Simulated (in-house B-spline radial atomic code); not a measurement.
Values are calculated unless marked as measured or tabulated.
C6 from the polarisability at imaginary frequency: the actinium ion Ac³⁺

CAM-B3LYP linear response of the closed shell [Xe] 4f14 5d10 6s2 6p6, from an all-electron radial atomic-structure program (B-spline basis); scalar-relativistic (spin-free one-electron X2C), finite nucleus, no spin-orbit coupling; shells from n = 4 respond.

The dispersion coefficient of two like species is C6 = (3/π) ∫ α(iu)² du from 0 to ∞.

```json
{"u (hartree)": "0", "α(iu) (bohr³)": "9.9"}
{"u (hartree)": "0.24", "α(iu) (bohr³)": "9.32"}
{"u (hartree)": "0.56", "α(iu) (bohr³)": "7.463"}
{"u (hartree)": "0.96", "α(iu) (bohr³)": "5.228"}
{"u (hartree)": "1.6", "α(iu) (bohr³)": "3.126"}
{"u (hartree)": "2.4", "α(iu) (bohr³)": "1.923"}
{"u (hartree)": "3.6", "α(iu) (bohr³)": "1.134"}
{"u (hartree)": "5.6", "α(iu) (bohr³)": "0.6055"}
{"u (hartree)": "8", "α(iu) (bohr³)": "0.3522"}
{"u (hartree)": "12", "α(iu) (bohr³)": "0.1866"}
{"u (hartree)": "20", "α(iu) (bohr³)": "0.08361"}
{"u (hartree)": "40", "α(iu) (bohr³)": "0.02757"}
```

**Question.** Fit one oscillator, α(iu) = α(0)/(1 + u²/ω²), through u = 1.6 and estimate C6.

**Answer.** From α(0)/α(iu) − 1 = 9.9/3.126 − 1 = 2.1670, ω = u/√2.1670 = 1.0869 hartree (29.6 eV). London's formula gives C6 = (3/4) α(0)² ω = 0.75 × 9.9² × 1.0869 = 79.9 hartree·bohr⁶, and the oscillator holds f = α(0) ω² = 11.70 electrons, of a sum of oscillator strengths of 65.9.

**Question.** How does that compare with the full integral?

**Answer.** The program's quadrature over all excitations gives C6 = 78.41, so the single oscillator is off by +1.9 %. At the last point the fit gives α = 0.0073 against 0.0276: higher excitations, and deeper shells where there are any, keep the true curve higher at large u.

The calculation behind this took 7.7 s of wall time on one thread of Intel Xeon Platinum 8488C (Sapphire Rapids). The host was shared with other jobs, which can slow a run.
